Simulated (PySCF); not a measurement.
A side-by-side comparison of computed properties.

First species: C₇H₁₁NSi.
InChI=1S/C7H11NSi/c1-2-6-3-7(4-6)9-5-8/h3,7H,2,4,9H2,1H3/t7-/m0/s1

Second species: C₇H₁₁NSi.
Geometry (GFN2-xTB, Å), atoms numbered from 1 in this order:
```
atom  x, y, z in Å
C1     1.5985   -2.0380    1.5696
C2     1.6111   -0.9772    1.0004
C3     1.6740    0.2607    0.3500
C4     0.6366    0.8552   -0.2761
C5     0.8719    2.1469   -0.9047
N6     2.0047    2.7061   -0.8731
Si7   -1.0991    0.0913   -0.3714
C8    -1.0129   -1.5779   -1.2788
C9    -1.7942   -0.1358    1.3839
H10    1.5766   -2.9641    2.0631
H11    2.6371    0.7596    0.3626
H12   -0.0094    2.5797   -1.3990
H13    2.0607    3.6057   -1.3436
H14   -1.9622    1.0200   -1.1277
H15   -0.3916   -2.2844   -0.7364
H16   -0.5942   -1.4689   -2.2749
H17   -2.0009   -2.0157   -1.3838
H18   -1.8268    0.8057    1.9239
H19   -1.1816   -0.8237    1.9587
H20   -2.8035   -0.5345    1.3543
```

Levels: PBE0/pcSseg-1 for dipole moment, HOMO energy, LUMO energy and HOMO–LUMO gap; GFN2-xTB for rotational constant A and rotational constant C. Geometries: GFN2-xTB. Each structure is a single optimised conformer of the isolated species, non-relativistic unless stated. Electronic properties by PySCF.

Dipoles, sizes and rotational constants follow the conformer. The torsions of the flexible species, by atom-mapped SMILES:
- `[CH3:1][CH2:2][C:3]1=[CH:4][C@H:5]([SiH2:6][C:7]#[N:8])[CH2:9]1`: C1–C2–C3–C4 106°, C4–C5–Si6–C7 -171°
- `[H]/[N:6]=[CH:5]/[C:4](=[CH:3]/[C:2]#[CH:1])[SiH:7]([CH3:8])[CH3:9]`: C3–C4–C5–N6 0°, C3–C4–Si7–C8 -61°

Values for the first species:

```
Dipole moment         : 4.43 D
HOMO energy           : -7.20 eV
LUMO energy           : -0.29 eV
HOMO–LUMO gap         : 6.91 eV
Rotational constant A : 3.142 GHz
Rotational constant C : 0.592 GHz
```

Estimate the same properties for the second species, and the change in each.

```
             property      first     second  second less first
        dipole moment     4.43 D     1.42 D            -3.01 D
          HOMO energy   -7.20 eV   -6.96 eV           +0.24 eV
          LUMO energy   -0.29 eV   -2.18 eV           -1.89 eV
        HOMO–LUMO gap    6.91 eV    4.78 eV           -2.13 eV
rotational constant A  3.142 GHz  1.528 GHz         -1.614 GHz
rotational constant C  0.592 GHz  0.800 GHz         +0.208 GHz
```

On the first: The dipole equals about 14.8 × 10⁻³⁰ C·m (1 D = 3.33564 × 10⁻³⁰ C·m).

On the second: The dipole equals about 4.7 × 10⁻³⁰ C·m (1 D = 3.33564 × 10⁻³⁰ C·m).

Cost: of two timed runs behind this (PBE0/pcSseg-1 NMR shielding; inputs of 20 atoms), the shorter took 58 s of wall time and the longer 88 s, on one thread of Arm Neoverse N1 or Arm Neoverse V1. The hosts were shared with other jobs, which can slow a run.
